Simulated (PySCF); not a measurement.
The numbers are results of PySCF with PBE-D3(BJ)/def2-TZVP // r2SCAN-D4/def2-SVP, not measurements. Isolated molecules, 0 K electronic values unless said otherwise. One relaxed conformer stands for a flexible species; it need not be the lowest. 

Reference species: [Hf(CH3)2(Br)2] (neutral, multiplicity 1).

The HOMO is -6.82 eV and the LUMO comes out as -2.47 eV.

Changed species: [Hf(CH3)(Br)3] (3 of 4 CH3 replaced by Br; the reference has 2 of 4 CH3 replaced by Br).

**Question.** Give the shifts of the HOMO and LUMO.

**Answer.** the HOMO drops by 0.43 eV, to -7.25 eV; the LUMO falls by 0.36 eV, to -2.83 eV.
